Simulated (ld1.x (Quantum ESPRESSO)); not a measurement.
**How hard is this polonium TM semilocal potential?**

* Element: Po
* Generator: ld1.x (Quantum ESPRESSO) 7.5
* Type: norm-conserving Troullier–Martins (semilocal form)
* Functional: LDA (PZ)
* Relativity: scalar-relativistic
* Frozen core: [Xe] 4f14 5d10
* Valence charge: 6
* Reference configuration: 6s2 6p3.5 (charge +0.5)
* Partial waves: 6s (bound): rc 1.40 bohr; 6d channel at -0.15 Ry: rc 2.00 bohr; 6p (bound): rc 2.00 bohr
* Local potential: the p channel
* Core correction: none

The pseudo-atom Hamiltonian at the reference potential is diagonalised in spherical Bessel functions j_l(qr) that vanish at 20 bohr, with q² up to the cutoff. All-electron valence levels (Ry): 6s -1.5520, 6p -0.6906.

**Question.** How do the lowest levels (Ry) of each channel move with the cutoff, and are there ghosts?

**Answer.**

| cutoff (Ry) | s #1 | s #2 | d #1 | p #1 | Σ f·Δε (mRy) |
| --- | --- | --- | --- | --- | --- |
| 8 | -1.3464 | -0.1761 | -0.0724 | -0.6765 | 460.3 |
| 12 | -1.3781 | -0.1803 | -0.0745 | -0.6866 | 361.4 |
| 21 | -1.4216 | -0.1861 | -0.0751 | -0.6884 | 268.5 |
| 30 | -1.5007 | -0.1996 | -0.0758 | -0.6902 | 103.9 |
| 45 | -1.5449 | -0.2142 | -0.0759 | -0.6904 | 14.8 |
| 55 | -1.5455 | -0.2153 | -0.0760 | -0.6905 | 13.1 |
| 70 | -1.5474 | -0.2153 | -0.0761 | -0.6905 | 9.3 |
| 100 | -1.5491 | -0.2156 | -0.0770 | -0.6906 | 5.9 |
| 120 | -1.5506 | -0.2158 | -0.0779 | -0.6906 | 2.8 |
| 180 | -1.5517 | -0.2160 | -0.0787 | -0.6906 | 0.6 |
| 230 | -1.5519 | -0.2160 | -0.0788 | -0.6906 | 0.3 |
| 400 | -1.5520 | -0.2161 | -0.0788 | -0.6906 | 0.0 |

Result: no extra level below or beside the all-electron valence levels (s, d, p tested); the semilocal form is local in each channel, so this says nothing of the separable form that plane-wave codes build from it; 10 mRy is reached at 70 Ry and 1 mRy at 180 Ry.

Its largest configuration-test error is +302 meV.

Timing: the calculation behind this took 1.6 s of wall time on one thread (processor not recorded).
